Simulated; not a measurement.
Results of a calculation; reference values are marked as such.
The californium ion Cf85+, configuration [Ne] 3s2 3p1.

Level of theory: scalar-relativistic Kohn-Sham, PBEsol, spin-polarised, spherical densities, finite nucleus; open shells are filled with parallel spins first (spin-orbit coupling, left out, can overturn this in heavy ions); Fermi nuclear charge, rms radius 5.84 fm (estimated from 0.836 A^(1/3) + 0.57 fm) (a radial shooting solver on a logarithmic mesh with Libxc functionals).

Energy parts (hartree):
| part | energy |
|---|---|
| total | -22490.5895 |
| kinetic | 28955.6598 |
| electron-nucleus | -52708.3708 |
| Hartree | 1475.9402 |
| exchange-correlation | -213.8186 |

Orbitals (lengths in bohr, moments of r in powers of bohr; <r^-3> diverges for s and p1/2):
orbital  occ.  eigenvalue (hartree)      <r>  <r^-3>  <1/r>
1s up       1             -5297.809  0.01239       -  138.0
1s down     1             -5297.591  0.01239       -  138.0
2s up       1             -1259.950  0.05148       -  32.94
2s down     1             -1259.777  0.05147       -  32.94
2p up       3             -1081.016  0.04865   64130  26.51
2p down     3             -1080.785  0.04864   64120  26.51
3s up       1             -510.4867   0.1257       -  12.98
3s down     1             -509.6565   0.1257       -  12.98
3p up       1             -459.0948   0.1282   19030  11.18
3p down     0             -458.2751   0.1282   19030  11.18

The highest occupied level is 3p up at -12492.6 eV. The density falls to 0.001 e/bohr^3 at r = 0.40 bohr. The electron density at the nucleus is 1.144e+07 e/bohr^3 (large components only). Spin moment in Bohr magnetons: 1. For comparison, the ionisation energy in NIST's Atomic Spectra Database is 13660 eV (theoretical). In exact Kohn-Sham theory the highest level is minus the ionisation energy, but local and semilocal functionals leave it too shallow, through self-interaction and a potential that decays too fast; potentials with the right tail come closer. The spin density at the nucleus is -318.1 e/bohr^3 (1s -313.0, 2s 10.7, 3s -15.9).

Cost: the calculation behind this took 0.1 s on one thread (processor not recorded).
